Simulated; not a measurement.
Reactions of `O=COCCO`.

Gas-phase electronic energies from the program, PBE0-D4/def2-TZVP geometries. CCSD(T)/CBS is the MP2 limit (def2-TZVPP, def2-QZVPP) plus CCSD(T) − MP2 in def2-TZVPP, frozen cores. This one scheme is used for every species, atoms too. For atomizations the MP2-based limit and the directly extrapolated one differ by several kJ/mol either way, and by 10 to 25 for some Ge, Se and Sn compounds, so smaller differences from it don't rank the levels. DFT in def2-TZVPP. Open shells (•) are unrestricted, without spin–orbit coupling. Spin–orbit coupling would lower the free atoms: a little for C, O. Bonds to Se are less sure, by a few kJ/mol each and by 10 to 20 or more in all where they break to atoms, as the def2 sets lack core-valence functions. Scalar relativity is left out up to krypton. One conformer a species, not always the lowest.

```tsv
reaction	PBE0-D4 (kJ/mol)	MP2/CBS(def2) (kJ/mol)	ωB97M-V (kJ/mol)	HF/CBS(def2) (kJ/mol)	CCSD(T)/CBS(def2) (kJ/mol)
`O=COCCO` → `CC(O)(O)C=O`	3	-3	0	15	-3
`O=COCCO` → 3 C• + 6 H• + 3 O•	4959	5073	4956	3432	4940
`O=COCCO` → `COCC(=O)O`	-6	0	-5	-3	0
`O=COCCO` + `C[SeH]` → `C[Se]CO` + `COC=O`	5	1	8	18	6
`O=COCCO` + H₂ → `CCOC=O` + H₂O	-104	-110	-101	-110	-108
`O=COCCO` + NH₃ → `NCOC=O` + CH₃OH	26	33	28	21	32
`O=COCCO` → `COC=C(O)O`	90	99	94	108	97
`O=COCCO` + `BO` → `BOCCO` + `O=CO`	11	15	13	11	13
`O=COCCO` → `COC(=O)OC`	-35	-26	-33	-45	-27
`O=COCCO` + `O=CCO` → `O=CCOCO` + `COC=O`	29	32	26	20	29
```

Largest T1 diagnostic: 0.016, for `O=CO`.

Wall-clock times of runs on species here (2 to 12 atoms): PBE0-D4/def2-TZVPP single point (19 runs), 0.05 to 4 s each; CCSD(T)/def2-TZVPP single point (19 runs), 0.1 s to 5.6 min each. They ran on 2 to 4 threads of various AMD EPYC and Arm Neoverse processors (where recorded). Some hosts were shared with other jobs. The program was a development build.
